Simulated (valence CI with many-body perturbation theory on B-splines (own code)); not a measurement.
**Fl LXXXIV: input, log and results**

Computed by configuration interaction combined with many-body perturbation theory (CI+MBPT): three valence electrons over a frozen Dirac-Fock core [Ar] 3d10, radial functions for each j: 11 s, 11 p, 9 d, 7 f, 5 g, 2 h, 1 i, with the one-electron correlation potential Σ1 (screened to all orders), the two-electron term Σ2, the three-electron term Σ3, Breit, model QED; selected single and double excitations, second order for the rest (own B-spline code, finite nucleus).

Command, and the settings that its task file holds:

```sh
python run_cv.py task.json out
```

```
atom Fl  Z=114  mass_number=290  rms_radius_fm=6.1036
core [Ar] 3d10
valence 4s2 4p1
avg = 1
basis = L
breit = 1
cap = 40000
capref = 1200
cscale = 1
de = 0.0
dress = 0
eps = 2e-08
h = 0.27
hh = 1
l2 = 3
lcore = 6
maxit = 60
n2 = 5
natural = 1
nlev = 60
nno = [7, 7, 6, 5, 4, 2, 1]
nroot = 26
nsp = [4, 4, 3, 2, 1, 0, 0]
pt2 = 1
qed = 1
rpa = 1
s1 = 1
s2 = 1
s3 = 1
screen = 1
tol = 2e-05
```

Q: Roughly how long does this run take on one core of Intel(R) Xeon(R) 6975P-C (Granite Rapids), and how much memory?

A: 83 s on 1 thread of Intel(R) Xeon(R) 6975P-C (Granite Rapids) (shared host), peak memory 0.7 GiB.

Log. The first blocks belong to the next ion, which gives the ionisation energy. Fields: 2J, parity (1 odd), roots, reference size, generating configurations, candidates as configurations/state functions, variational space P, stored matrix elements, Davidson steps; e2 is the range of second-order energies in hartree. The first line gives the box (bohr), its intervals, the orbitals and the steps of their self-consistent field. Window is the range of levels sought, series limit the energy at which the first omitted orbital would enter, core excitation an estimate of the first excitation out of the core, left out the lowest levels not solved, and shifts from estimates the range by which levels moved from their first estimate, all in cm⁻¹.

```
rmax 1.8 intervals 54 orbitals 81 references ['4s2 4p', '4s2 4d', '4s 4p2', '4s2 4f', '4s 4p 4d'] scf 2 t 1.0
2J=0 par=0 roots 2 ref 20 generators 2 cand 362/362 P 362/362 nnz 0 it 0
2J=0 par=0 roots 2 ref 20 generators 2 cand 20/20 P 377/377 nnz 0 it 0
   second order: generators 4 cand 5/5 e2 -0.00000 -0.00000
reference levels 671, estimated 296, window 23930806 1/cm; series limit 43814215, core excitation 33716337
2J=1 par=1 roots 7 ref 42 generators 9 cand 5858/9348 P 3738/5566 nnz 3.9e+06 it 4
2J=1 par=1 roots 7 ref 42 generators 14 cand 3955/6324 P 4369/6605 nnz 5.4e+06 it 4
   second order: generators 17 cand 3324/5285 e2 -0.00001 -0.00000
2J=1 par=0 roots 8 ref 44 generators 10 cand 5851/9346 P 4222/6220 nnz 4.5e+06 it 4
2J=1 par=0 roots 8 ref 44 generators 14 cand 3455/5670 P 5118/7701 nnz 6.7e+06 it 4
   second order: generators 20 cand 3602/5888 e2 -0.00001 -0.00000
2J=3 par=1 roots 11 ref 70 generators 10 cand 6735/15051 P 3929/7999 nnz 8.1e+06 it 5
2J=3 par=1 roots 11 ref 70 generators 20 cand 5500/12934 P 5344/11411 nnz 1.6e+07 it 5
   second order: generators 24 cand 4085/9522 e2 -0.00001 -0.00000
2J=3 par=0 roots 12 ref 73 generators 13 cand 8010/18307 P 3944/8000 nnz 7.8e+06 it 4
2J=3 par=0 roots 12 ref 73 generators 18 cand 5431/12879 P 6153/13277 nnz 2e+07 it 4
   second order: generators 27 cand 3222/7602 e2 -0.00002 -0.00000
2J=5 par=0 roots 13 ref 81 generators 14 cand 8778/23136 P 3698/7999 nnz 7.5e+06 it 5
2J=5 par=0 roots 13 ref 81 generators 20 cand 6333/17738 P 6789/16951 nnz 3.1e+07 it 7
   second order: generators 26 cand 3242/8786 e2 -0.00003 -0.00000
2J=5 par=1 roots 11 ref 74 generators 10 cand 7406/18732 P 3579/7999 nnz 7.8e+06 it 7
2J=5 par=1 roots 11 ref 74 generators 18 cand 6463/17709 P 5687/13703 nnz 2.2e+07 it 6
   second order: generators 23 cand 4355/12005 e2 -0.00001 -0.00000
2J=7 par=1 roots 7 ref 64 generators 9 cand 8540/23533 P 3512/8000 nnz 7.7e+06 it 4
2J=7 par=1 roots 7 ref 64 generators 15 cand 6214/18096 P 5472/13570 nnz 2.1e+07 it 4
   second order: generators 20 cand 5622/17216 e2 -0.00005 -0.00000
2J=7 par=0 roots 7 ref 67 generators 8 cand 8498/23478 P 3498/7999 nnz 7.5e+06 it 4
2J=7 par=0 roots 7 ref 67 generators 11 cand 6176/18045 P 6008/15570 nnz 2.7e+07 it 4
   second order: generators 17 cand 3666/10474 e2 -0.00003 -0.00001
2J=9 par=0 roots 3 ref 49 generators 5 cand 7404/20447 P 3499/7966 nnz 8.3e+06 it 4
2J=9 par=0 roots 3 ref 49 generators 7 cand 5168/15026 P 4654/11434 nnz 1.6e+07 it 4
   second order: generators 11 cand 5420/16596 e2 -0.00003 -0.00001
2J=9 par=1 roots 2 ref 42 generators 6 cand 7423/20415 P 2819/5869 nnz 4.3e+06 it 4
2J=9 par=1 roots 2 ref 42 generators 7 cand 5854/17088 P 4031/9211 nnz 1e+07 it 4
   second order: generators 7 cand 4642/13746 e2 -0.00004 -0.00002
2J=11 par=0 roots 1 ref 23 generators 1 cand 2491/6641 P 1840/3938 nnz 2.4e+06 it 4
2J=11 par=0 roots 1 ref 23 generators 2 cand 3372/9029 P 2287/5201 nnz 4.4e+06 it 4
   second order: generators 2 cand 2925/7766 e2 -0.00001 -0.00001
left out: unestimated 34755712, estimated 25490721, shifts from estimates -5 to 35
operators 2.0
```

The Davidson iterations converged.

No measured spectrum was set against this ion. As an estimate, large intervals hold to a few tenths of a per cent, small ones and those within an open d or f shell to about a per cent. The start configuration was taken from a lighter ion of the sequence.

```yaml
Valence_energy: -931.5597 hartree
Ionisation_energy: 8203 eV
Reference_configurations_for_the_orbitals: 4s2 4p, 4s2 4d, 4s 4p2, 4s2 4f, 4s 4p 4d
Radial_orbitals: 81
Box_radius: 1.778 bohr
Largest_variational_space: 16951
Lowest_levels: (4s^2 4p1/2) J=1/2 0.0, (4s 4p1/2^2) J=1/2 215.7, (4s^2 4p3/2) J=3/2 1073.9, (4s 4p1/2 4p3/2) J=3/2 [a] 1262.1, (4s 4p1/2 4p3/2) J=5/2 1278.7, (4s 4p1/2 4p3/2) J=3/2 [b] 1298.5, (4s 4p1/2 4p3/2) J=1/2 1301.7, (4s^2 4d3/2) J=3/2 1390.8, (4p1/2^2 4p3/2) J=3/2 1513.5, (4s 4p1/2 4d3/2) J=3/2 [a] 1562.7, (4s^2 4d5/2) J=5/2 1576.2, (4s 4p1/2 4d3/2) J=5/2 1579.3, (4s 4p1/2 4d3/2) J=1/2 1603.1, (4s 4p1/2 4d3/2) J=3/2 [b] 1608.3 eV
```

Levels are named by their leading jj configuration (3d3/2^4 stands for four electrons in 3d with j = 3/2), which in mixed levels can hold well under half, so a name can repeat and another be missing. Letters in brackets count levels of one name in rising energy.
